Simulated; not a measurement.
Species: the copper ion Cu3+. Configuration: [Ar] 3d8.

All-electron calculation, non-relativistic Kohn-Sham, exchange-only PBE, spin-polarised, spherical densities, point nucleus; open shells are filled with parallel spins first. Program: a radial shooting solver on a logarithmic mesh with Libxc functionals.

Energy parts (eV):
total: -44533.216
kinetic: 44533.216
electron-nucleus: -105478.100
Hartree: 18162.747
exchange: -1751.078

Orbitals (lengths in bohr, moments of r in powers of bohr; <r^-3> diverges for s and p1/2; r(90%) holds 90 % of the orbital's charge):
orbital  occ.  eigenvalue (eV)      <r>  <r^-3>  r(90%)
1s up       1        -8793.075  0.05291       -  0.0942
1s down     1        -8793.077  0.05290       -  0.0942
2s up       1        -1086.791   0.2388       -   0.369
2s down     1        -1085.387   0.2386       -   0.369
2p up       3        -958.4084   0.2079   673.4   0.340
2p down     3        -957.3750   0.2077   674.5   0.339
3s up       1        -156.8120   0.7144       -    1.07
3s down     1        -154.1238   0.7161       -    1.07
3p up       3        -116.7142   0.7395   87.86    1.14
3p down     3        -114.0635   0.7423   87.03    1.14
3d up       5         -49.1560   0.8505   9.180    1.44
3d down     3         -46.6391   0.8659   8.980    1.48

The highest occupied level is 3d down at -46.639 eV. Spin moment in Bohr magnetons: 2. The spin density at the nucleus is -0.522 e/bohr^3 (1s -0.023, 2s -1.253, 3s 0.753), a Fermi contact field of -27.4 T. Virial ratio -V/T = 2.00000. The electron density at the nucleus is 1.664e+04 e/bohr^3. Summed over all electrons, <r^2> = 13.00 bohr^2, which gives a Langevin (diamagnetic) susceptibility term of -10.3 x 10^-6 cm^3/mol. For comparison, the ionisation energy in NIST's Atomic Spectra Database is 57.38 eV (semi-empirical). In exact Kohn-Sham theory the highest level is minus the ionisation energy, but local and semilocal functionals leave it too shallow, through self-interaction and a potential that decays too fast; potentials with the right tail come closer.

The calculation behind this took 0.12 s (wall time) on one thread (processor not recorded).
